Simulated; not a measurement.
Input:

Input:
```yaml
crystal:
  periodic: [false, false, false]
  atoms:
    - {symbol: B, position_ang: [-0.00000000, -0.00000000, -1.31080356]}
    - {symbol: N, position_ang: [0.00000000, 0.00000000, 0.00000000]}
    - {symbol: B, position_ang: [0.00000000, 0.00000000, 1.31080356]}
basis:
  gaussian:
    orbitals: def2-TZVP
hamiltonian:
  xc: {name: PBE}
magnetization: {spin_polarized: true, initial_magnetization: 1}
relax: {f_tol: 0.003, max_steps: 100}
```

**Question.** What final total energy does it print?

**Answer.** -104.20785 Eh (PBE/def2-TZVP). The basis has 93 functions.

It need not be the lowest isomer of its formula.
